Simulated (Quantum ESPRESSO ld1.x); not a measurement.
Species: the einsteinium ion Es2+. Configuration: [Rn] 5f11. All-electron calculation, scalar-relativistic Kohn-Sham, LDA (Slater exchange, Perdew-Zunger correlation), spin-polarised, spherical densities, point nucleus; open shells are filled with parallel spins first. Program: ld1.x of Quantum ESPRESSO 7.5.

Radial electron density D(r) = 4 pi r^2 rho(r):

```
   r/bohr * D(r) (the largest magnitude, 198, reaches the edge; | marks zero)
 0.001058 |         *
 0.001222 |           *
 0.001411 |             *
 0.001643 |               *
 0.001898 |                  *
 0.002192 |                    *
 0.002551 |                        *
 0.002947 |                           *
 0.003403 |                              *
 0.003962 |                                 *
 0.004575 |                                   *
 0.005284 |                                      *
 0.006151 |                                       *
 0.007104 |                                        *
 0.008204 |                                        *
 0.009551 |                                      *
  0.01103 |                                     *
  0.01274 |                                   *
  0.01483 |                                  *
  0.01713 |                                   *
  0.01978 |                                     *
  0.02303 |                                         *
  0.02659 |                                              *
  0.03071 |                                                   *
  0.03575 |                                                      *
  0.04129 |                                                      *
  0.04769 |                                                   *
  0.05551 |                                              *
  0.06411 |                                           *
  0.07404 |                                            *
   0.0862 |                                                *
  0.09955 |                                                    *
    0.115 |                                                    *
   0.1338 |                                              *
   0.1546 |                                       *
   0.1785 |                                  *
   0.2078 |                                   *
     0.24 |                                      *
   0.2772 |                                      *
   0.3227 |                                *
   0.3726 |                       *
   0.4304 |                *
    0.501 |             *
   0.5786 |             *
   0.6682 |            *
   0.7779 |          *
   0.8984 |        *
    1.038 |      *
    1.208 |    *
    1.395 |   *
    1.611 |  *
    1.876 | *
    2.166 |*
    2.501 *
    2.912 *
    3.363 *
    3.884 *
    4.522 *
    5.222 *
```

D(r) has 4 maxima, at r = 0.00728, 0.0378, 0.107, 0.260 bohr, and minima at 0.0153, 0.0673, 0.187 bohr, inside which lie 1.82, 10.77, 30.28 electrons.

The run behind this took 1.1 s (wall time) on one thread (processor not recorded).
